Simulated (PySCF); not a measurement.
**Core-level binding energies of Cu(NCMe)(SiH3)**

Compound: Cu(NCMe)(SiH3), C2H6CuNSi (singlet state).
Structure used (PBE0-D3(BJ)/def2-SVP), in Å, numbered top down from 1:
```
atom  x, y, z in Å
Cu1    0.0571   -0.0178   -1.1910
N2     0.0623   -0.0129    0.7213
C3     0.0334   -0.0122    1.8757
C4    -0.0045   -0.0089    3.3222
H5     0.2415    0.9936    3.7008
H6     0.7236   -0.7310    3.7183
H7    -1.0100   -0.2865    3.6700
Si8    0.0105   -0.0072   -3.4686
H9     1.3128    0.3672   -4.1342
H10   -0.9825    0.9566   -4.0732
H11   -0.3461   -1.3265   -4.1103
```

Computed, not measured: PySCF, delta-SCF UKS SCAN, pcX-2 on the ionised atom (unc-x2c-TZVPall on a metal), pcseg-1 elsewhere, spin-free X2C. These are vertical core ionisation energies against the vacuum level, from separate self-consistent calculations with and without the core hole.

Give the core binding energies atom by atom.

| atom(s) | environment | level | binding energy (eV) | 2p1/2 (eV) | above the level's lowest (eV) | count |
| --- | --- | --- | --- | --- | --- | --- |
| Si8 | silicon bonded to Cu and 3 H | Si 2p3/2 | 104.59 | 105.21 | 0.00 | 1 |
| C3 | carbon bonded to C and N | C 1s | 292.99 | – | 0.00 | 1 |
| C4 | carbon bonded to C and 3 H | C 1s | 293.38 | – | +0.39 | 1 |
| N2 | nitrogen bonded to C and Cu | N 1s | 406.38 | – | 0.00 | 1 |
| Cu1 | copper bonded to N and Si | Cu 2p3/2 | 937.43 | 958.09 | 0.00 | 1 |
| Si8 | silicon bonded to Cu and 3 H | Si 1s | 1844.35 | – | 0.00 | 1 |

Lowest listed C 1s: C3, bonded to N and C. Highest, 0.39 eV above it: C4, bonded to C and 3 H.

Which effective nuclear charge Zeff reproduces each element's mean 1s value in the hydrogen-like formula E = 13.606 eV × Zeff²?

C (Z = 6): mean 293.2 eV, Zeff = 4.64, Z − Zeff = 1.36; N (Z = 7): mean 406.4 eV, Zeff = 5.47, Z − Zeff = 1.53; Si (Z = 14): mean 1844.4 eV, Zeff = 11.64, Z − Zeff = 2.36. Means run over the listed sites, weighted by atom count.

The unrestricted hole states depart most from a pure doublet (⟨S²⟩ = 0.75; over 0.85 named) for N 1s of N2 (atom 2) (0.87) and C 1s of C3 (0.98), which makes these values less certain. For 2p shells one spin-free hole was relaxed; a mean-field spin–orbit operator and the ground-state splitting of the three 2p orbitals were then diagonalised within the shell. The shell's mean is (2 × 2p3/2 + 2p1/2)/3, and the degeneracies 2j + 1 give areas of 2:1. 2p1/2 minus 2p3/2 (ligand field included): Cu 20.65 eV, Si 0.62 eV. Satellites of the metal's 2p lines aren't described. Geometry: PBE0-D3(BJ)/def2-SVP; no solvent, vibrations or thermal averaging. Metal 2p energies of this one-determinant scheme are less reliable than its 1s energies.

Cost: the PySCF run behind this (11 atoms in its input) took 55 s of wall time on one thread of Arm Neoverse V1, with a peak memory of 0.63 GiB. The host was shared with other jobs, which can slow a run.
